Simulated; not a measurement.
One change: `O[Si](O)(F)[SiH2]F` becomes `O[SiH](F)[SiH2]F`.

PBE0-D4/def2-TZVP geometries, multiplicity 1. Each molecule was computed in one conformer, which needn't be the lowest.

| property | `O[Si](O)(F)[SiH2]F` |
| --- | --- |
| size of the dipole moment (B3LYP/def2-TZVPP) / D | 1.56 |
| size of the dipole moment (ωB97M-V/def2-TZVPP) / D | 1.57 |
| HOMO–LUMO gap (PBE0/def2-TZVPP) / eV | 7.74 |
| HOMO energy (PBE/def2-TZVPP) / eV | -7.11 |
| size of the dipole moment (PBE/def2-TZVPP) / D | 1.58 |
| HOMO energy (B3LYP/def2-TZVPP) / eV | -8.26 |

(1) What does the change do to each property? (An estimate is asked.)

Results:

(1) The program gave:
```csv
property,`O[SiH](F)[SiH2]F`,shift
size of the dipole moment (B3LYP/def2-TZVPP) / D,1.07,-0.49
size of the dipole moment (ωB97M-V/def2-TZVPP) / D,1.04,-0.53
HOMO–LUMO gap (PBE0/def2-TZVPP) / eV,7.11,-0.63
HOMO energy (PBE/def2-TZVPP) / eV,-6.95,0.16
size of the dipole moment (PBE/def2-TZVPP) / D,0.93,-0.65
HOMO energy (B3LYP/def2-TZVPP) / eV,-8.07,0.19
```

With PBE0 the HOMO rises by 0.21 eV and the LUMO falls by 0.43 eV, so the gap narrows by about 0.64 eV. PBE moves the HOMO by 0.16 eV and ωB97M-V by 0.23 eV. The zero-point energy changes by -15.1 kJ/mol with -3 modes. Dipoles are sizes alone; their direction can turn.

B3LYP here is the variant with VWN-RPA as its local correlation; programs differ in this.

Wall times of runs on species here (9 to 10 atoms): PBE0-D4/def2-TZVPP single point (2 runs), 2 to 6 s each; B97M-V/def2-TZVPP single point (2 runs), 5.5 to 15 s each; PBE0-D4/def2-TZVP relaxation (2 runs), 34 to 72 s each; PBE0-D4/def2-TZVP vibrational analysis (2 runs), 76 s to 4.1 min each. They ran on 4 threads of AMD EPYC 7R43 or Arm Neoverse V2. The hosts were shared with other jobs. The program was a development build.
